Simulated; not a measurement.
Polarisability of the neptunium ion Np+, [Rn] 5f4 6d1 7s1, at imaginary frequency. Calculated with a radial shooting solver on a logarithmic mesh with Libxc functionals: scalar-relativistic Kohn-Sham, LDA (Slater exchange, VWN5 correlation), spin-unpolarised, spherical densities, finite nucleus; Fermi nuclear charge, rms radius 5.7436 fm. Response by self-consistent Sternheimer equations with the Hartree and adiabatic LDA kernel, the relativistic mass of each level held fixed and spin-orbit coupling left out.

w (hartree)  alpha1(iw) (bohr^3)
0.00266                    66.92
0.0143                     66.44
0.0360                     63.90
0.0697                     57.32
0.118                      46.60
0.186                      34.55
0.280                      24.26
0.413                      16.79
0.605                      11.59
0.892                      7.825
1.35                       4.953
2.12                       2.814
3.59                       1.366
6.94                      0.5070
17.5                      0.1135

Static values: alpha1 = 66.94 bohr^3 (9.920 angstrom^3; uncoupled 115.9).

The run behind this needed 3.6 s (wall time) on one thread (processor not recorded).
